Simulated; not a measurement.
`B[SiH](C)Cl` + `BCB` → `B[SiH2]Cl` + `BC(B)C` at 700 K and 1 bar (redistribution).

Calculated with an electronic-structure code (gas phase, PBE0-D4/def2-TZVP geometries, no zero-point term in ΔE). CCSD(T)/CBS adds triple-zeta CCSD(T) − MP2 to the extrapolated MP2 energy (def2 sets, frozen cores).

| species | CCSD(T)/CBS energy (Eh) | H − E (kJ/mol) | S (J/(mol·K)) |
| --- | --- | --- | --- |
| `B[SiH](C)Cl` | -815.33808 | 252.3 | 456.0 |
| `BCB` | -91.21084 | 235.7 | 370.5 |
| `B[SiH2]Cl` | -776.05948 | 156.8 | 388.5 |
| `BC(B)C` | -130.46858 | 326.6 | 434.2 |

H − E and S are ideal-gas, rigid-rotor, harmonic terms from PBE0-D4/def2-TZVP, for one conformer and one mirror image of each species. 1 Eh = 2625.50 kJ/mol, R = 8.31446 J/(mol·K).

Task: By hand: ΔE, ΔH, ΔS and ΔG.

Result: ΔE = (-776.05948) + (-130.46858) − (-815.33808) − (-91.21084) = 0.02086 Eh = 54.8 kJ/mol. Δ(H − E) = 156.8 + 326.6 − 252.3 − 235.7 = -4.6, so ΔH = 50.2 kJ/mol. ΔS = 388.5 + 434.2 − 456.0 − 370.5 = -3.8 J/(mol·K). ΔG = 50.2 − 700 × (-3.8)/1000 = 52.9 kJ/mol.

Task: By hand: the equilibrium constant, and the temperature at which ΔG would vanish if ΔH and ΔS stayed fixed.

Result: log₁₀ K = −ΔG/(RT ln 10) = -3.9. ΔH and −TΔS have one sign here, so there is no such temperature. One of them is within its doubt of zero, so this could turn.

The number of gas molecules stays the same, so ΔS is small and ΔH decides. A doubt of 5 kJ/mol in ΔE shifts log₁₀ K by 0.4 here. Other conformers and mirror images would add mixing entropy, several J/(mol·K) or more a flexible species. These are equilibria of isolated gas molecules and say nothing of rates. Largest T1 diagnostic: 0.011 (customary marks: 0.02 for closed shells, 0.045 for open ones).

Wall times of runs on species here (7 to 12 atoms): PBE0-D4/def2-TZVP relaxation (4 runs), 8 to 86 s each; PBE0-D4/def2-TZVP vibrational analysis (4 runs), 45 s to 3.3 min each. They ran on 2 threads of Arm Neoverse V1 or Arm Neoverse V2. The hosts were shared, and the program was a development build.
